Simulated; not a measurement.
Fr31+, 56 electrons, occupied as [Kr] 4d10 4f10. Calculated with a radial shooting solver on a logarithmic mesh with Libxc functionals: scalar-relativistic Kohn-Sham, LDA (Slater exchange, VWN5 correlation), spin-polarised, spherical densities, finite nucleus; open shells are filled with parallel spins first (spin-orbit coupling, left out, can overturn this in heavy ions); Fermi nuclear charge, rms radius 5.6951 fm.

Unscreened Slater integrals over Kohn-Sham orbitals (eV). They are taken over the spin-up orbitals.

F0(4f,4f): 68.643
F2(4f,4f): 35.993
F4(4f,4f): 23.390
F6(4f,4f): 17.080
F0(4f,4d): 66.581
F2(4f,4d): 33.296
F4(4f,4d): 21.642
G1(4f,4d): 35.783
G3(4f,4d): 24.118
G5(4f,4d): 17.549
F0(4f,4p): 67.352
F2(4f,4p): 34.176
G2(4f,4p): 28.258
G4(4f,4p): 20.385
F0(4d,4d): 65.650
F2(4d,4d): 33.534
F4(4d,4d): 22.712
F0(4d,4p): 66.303
F2(4d,4p): 34.092
G1(4d,4p): 42.819
G3(4d,4p): 27.212
F0(4p,4p): 67.118
F2(4p,4p): 35.059

Derived for the open shells (J is the average intra-shell exchange parameter used in DFT+U). 4f: F4/F2 = 0.650, F6/F2 = 0.475, J = (286 F2 + 195 F4 + 250 F6)/6435 = 2.972 eV.

Run time: the calculation behind this took 0.22 s of wall time on one thread (processor not recorded).
